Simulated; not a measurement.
Born–Oppenheimer molecular dynamics of H12O4Si5 (21 atoms, charge 0, multiplicity 1). It goes on from the last frame of an earlier run, with new velocities.

These are results of an electronic-structure code, RHF/STO-3G, not measurements.

| Item | Value |
| --- | --- |
| ensemble | NVE (Milne-controlled integrator) |
| time step | 0.5 fs |
| steps asked | 100 |
| starting velocities drawn for | 1000 K |
| masses | H 10 u |
| seed | 761459 |

First frame:

```xyz
21
Properties=species:S:1:pos:R:3
Si -0.721 -0.501 0.146
O -0.667 -0.927 1.761
Si -0.839 0.262 3.001
H -2.166 0.056 3.494
H 0.106 -0.162 4.145
H -0.661 1.447 2.156
O 0.799 -0.245 -0.320
Si 2.117 -1.124 -0.599
H 1.939 -2.336 -1.338
H 3.103 -0.216 -1.262
H 2.745 -1.590 0.568
O -1.776 0.781 -0.032
Si -2.303 1.647 -1.292
H -3.431 0.994 -1.839
H -2.579 2.976 -0.834
H -1.268 1.732 -2.284
O -1.017 -1.925 -0.694
Si -1.585 -3.292 0.000
H -0.603 -3.959 0.756
H -2.669 -3.005 0.892
H -1.989 -4.150 -1.111
```

**Question.** What does the run give?

**Answer.** All steps were run.

```
steps done                                               : 100
time covered                                             : 50 fs
mean temperature over the second half                    : 934 K
spread of the potential energy over the second half      : 3.4 meV per atom
mean potential energy of the second half above the start : 7.8 meV per atom
```

The conserved energy stayed within 0.0033 meV per atom of its start (net change 0.00048 meV per atom), so the integration is sound. A run of 0.05 ps of so small a system gives no equilibrium averages. Limits of this set-up: minimal basis.

**Question.** What happens to the structure?

**Answer.** The same pairs are bonded in the first frame and the last. Pairs count as bonded within 1.25 times the sum of covalent radii (0.12 Å more for H–H). Another seed would give other details.

**Question.** How do temperature and energy run in time?

**Answer.** 
```json
{"time (fs)": "0", "T (K)": "1000", "potential energy less start (eV)": "0.000", "conserved less start (meV/atom)": "0.00"}
{"time (fs)": "4", "T (K)": "856", "potential energy less start (eV)": "0.354", "conserved less start (meV/atom)": "0.00"}
{"time (fs)": "8", "T (K)": "810", "potential energy less start (eV)": "0.466", "conserved less start (meV/atom)": "0.00"}
{"time (fs)": "12", "T (K)": "864", "potential energy less start (eV)": "0.335", "conserved less start (meV/atom)": "0.00"}
{"time (fs)": "16", "T (K)": "864", "potential energy less start (eV)": "0.334", "conserved less start (meV/atom)": "0.00"}
{"time (fs)": "20", "T (K)": "869", "potential energy less start (eV)": "0.321", "conserved less start (meV/atom)": "0.00"}
{"time (fs)": "24", "T (K)": "945", "potential energy less start (eV)": "0.135", "conserved less start (meV/atom)": "0.00"}
{"time (fs)": "28", "T (K)": "959", "potential energy less start (eV)": "0.100", "conserved less start (meV/atom)": "0.00"}
{"time (fs)": "32", "T (K)": "938", "potential energy less start (eV)": "0.152", "conserved less start (meV/atom)": "0.00"}
{"time (fs)": "36", "T (K)": "907", "potential energy less start (eV)": "0.228", "conserved less start (meV/atom)": "0.00"}
{"time (fs)": "40", "T (K)": "887", "potential energy less start (eV)": "0.278", "conserved less start (meV/atom)": "0.00"}
{"time (fs)": "44", "T (K)": "967", "potential energy less start (eV)": "0.082", "conserved less start (meV/atom)": "0.00"}
{"time (fs)": "48", "T (K)": "944", "potential energy less start (eV)": "0.138", "conserved less start (meV/atom)": "0.00"}
```

Time of the run: 7.6 min on 1 thread of Intel(R) Xeon(R) Platinum 8488C (Sapphire Rapids), with other jobs on the host, peak memory 0.24 GiB.
